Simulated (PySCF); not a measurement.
Here is a job for PySCF.
```python
from pyscf import gto, scf, mp

mol = gto.M(
    atom='''
C     0.005961    1.318105   -0.607329
S    -0.171148    0.115116    0.583727
C     0.222020   -1.373632   -0.385197
H     0.710619    1.157904   -1.399658
H    -0.226497    2.316277   -0.297022
H     0.132268   -2.225304    0.280552
H    -0.483491   -1.459379   -1.206035
H     1.237578   -1.298185   -0.762312
''',
    basis='6-311+g(2d,p)',
    charge=0,
    spin=1,
    verbose=4,
)

mf = scf.UHF(mol)
mf.kernel()

pt = mp.MP2(mf, frozen=7)
pt.kernel()
print('E(MP2) = %.10f' % pt.e_tot)
mf.analyze()
```

### Question
What does this run give for the SCF-reference dipole moment, nuclear repulsion energy, SCF-reference <S^2>, number of basis functions?

### Answer

* **SCF-reference dipole moment**: 1.51 D
* **nuclear repulsion energy**: 104.3403 Eh
* **SCF-reference <S^2>**: 0.770
* **number of basis functions**: 119

These values belong to the state on which the SCF converged, which isn't shown to be the lowest.
